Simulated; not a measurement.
Numerical settings for neutral moscovium, [Rn] 5f14 6d10 7s2 7p3. Method: Dirac Kohn-Sham, PBE, spin-unpolarised, spherical densities, point nucleus; open shells are shared between the two j in proportion to 2j + 1; computed with a radial shooting solver on a logarithmic mesh with Libxc functionals. The defaults (mesh step 0.008 in ln r, mesh end at 40 bohr or more with all orbitals vanishing there, Anderson mixing 0.5 over 9 steps, residual threshold near 1e-9 with the energy settled to 1e-9 hartree or 1e-11 of itself, here a cap of 72 iterations) give E = -51223.096 hartree and 7p3/2 at -3.284 eV in 15 iterations. Run on one thread of a shared host, so times are rough (Arm Neoverse V2): 0.24 s of CPU time, 0.24 s wall, 15 iterations on 2728 mesh points. One setting is changed at a time: mesh step in ln r 0.003; mesh step in ln r 0.08; mesh step in ln r 0.005; mesh end (bohr) 8; mesh end (bohr) 400; residual threshold 1e-13; residual threshold 1e-05; mixing 0.05; linear mixing, mixing 0.05; linear mixing, mixing 0.8; mixing history 20; iteration cap 8. Which runs fail to converge, and which converge to a wrong energy?

Answer. Not converged within the cap: mesh step in ln r 0.08; linear mixing, mixing 0.05; linear mixing, mixing 0.8; iteration cap 8. Settings that end as converged yet miss the energy by more than 1 mhartree: mesh end (bohr) 8 (+0.0105 hartree).
